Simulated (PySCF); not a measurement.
A series of related molecules.

All values: CAM-B3LYP/def2-SVPD (PySCF) at GFN2-xTB geometries, gas phase, one conformer each. Core orbitals are frozen in the response; Δα² is half the sum of the squared differences of the principal polarisabilities.

Task: Rank by dipole moment, highest first.
A. `CC#C[Si@@H]1C[Si@H](F)[SiH2]1`
B. `[CH3:1][C:2]#[C:3][Si@@H:4]1[CH2:5][Si@@H:6]([F:7])[C:8]1=[O:9]` with C3–Si4–C5–Si6 -122°, Si4–C5–Si6–F7 -98°, C5–Si6–C8–O9 167°, C3–Si4–C8–Si6 122°
C. `CC#C[C@H]1C[Si@H](F)C1`
D. `C(#CC=O)[Si@H]1C[Si@H](C1)F`

Result: B (4.25 D), D (3.77 D), C (1.95 D), A (1.67 D).

Task: Rank by HOMO–LUMO gap, highest first.
A. `CC#C[Si@@H]1C[Si@@H](F)C1=O`
B. `CC#C[C@H]1C[Si@H](F)C1`
C. `F[Si@H]1C[Si@@H](C#C[SiH3])C1`
D. `O=CC#C[Si@H]1C[Si@@H](F)C1`

Result: B (9.71 eV), C (9.47 eV), D (8.33 eV), A (6.36 eV).

All values together:

```tsv
SMILES	change	formula	μ (D)	HOMO (eV)	LUMO (eV)	α (Å³)	Δα (Å³)	electrons	α per electron (Å³)
CC#C[Si@H]1C[Si@@H](F)C1	parent	C5H9FSi2	1.78	-8.89	0.73	15.94	7.67	76	0.210
O=CC#C[Si@H]1C[Si@@H](F)C1	CH2 replaced by C=O	C5H7FOSi2	3.77	-9.66	-1.33	16.60	9.80	82	0.202
CC#C[Si@@H]1C[Si@H](F)[SiH2]1	C replaced by Si	C4H9FSi3	1.67	-8.54	-0.15	19.23	7.85	84	0.229
CC#C[Si@@H]1C[Si@@H](F)C1=O	CH2 replaced by C=O	C5H7FOSi2	4.25	-7.56	-1.20	16.79	8.71	82	0.205
CC#C[C@H]1C[Si@H](F)C1	Si replaced by C	C6H9FSi	1.95	-8.56	1.15	13.65	6.29	68	0.201
F[Si@H]1C[Si@@H](C#C[SiH3])C1	C replaced by Si	C4H9FSi3	1.60	-9.24	0.24	18.27	9.15	84	0.218
CC#C[Si@H]1C[Si@@H](Cl)C1	F replaced by Cl	C5H9ClSi2	1.74	-8.87	0.68	17.96	7.06	84	0.214
```

Conformers: `[CH3:1][C:2]#[C:3][Si@@H:4]1[CH2:5][Si@@H:6]([F:7])[C:8]1=[O:9]` with C3–Si4–C5–Si6 -122°, Si4–C5–Si6–F7 -98°, C5–Si6–C8–O9 167°, C3–Si4–C8–Si6 122°.

Task: Give the shifts from the parent, `CC#C[Si@H]1C[Si@@H](F)C1`.

Result: 
```
                       SMILES  change in μ (D)  change in HOMO (eV)  change in LUMO (eV)  change in mean α (Å³)
   O=CC#C[Si@H]1C[Si@@H](F)C1            +1.99                -0.77                -2.06                  +0.66
CC#C[Si@@H]1C[Si@H](F)[SiH2]1            -0.11                +0.35                -0.88                  +3.29
  CC#C[Si@@H]1C[Si@@H](F)C1=O            +2.47                +1.33                -1.93                  +0.85
       CC#C[C@H]1C[Si@H](F)C1            +0.17                +0.33                +0.42                  -2.29
F[Si@H]1C[Si@@H](C#C[SiH3])C1            -0.18                -0.35                -0.49                  +2.33
    CC#C[Si@H]1C[Si@@H](Cl)C1            -0.04                +0.02                -0.05                  +2.02
```

Task: How closely does the mean polarisability follow the number of electrons in this set?

Result: The correlation coefficient is 0.93; α per electron runs from 0.201 to 0.229 Å³.

Cost: 7 timed runs behind this (TDDFT CAM-B3LYP/def2-SVPD; inputs of 16 to 17 atoms) took 83 s to 2.2 min of wall time each (median 99 s), on one thread of various Arm Neoverse processors. The hosts were shared, so the times are rough.
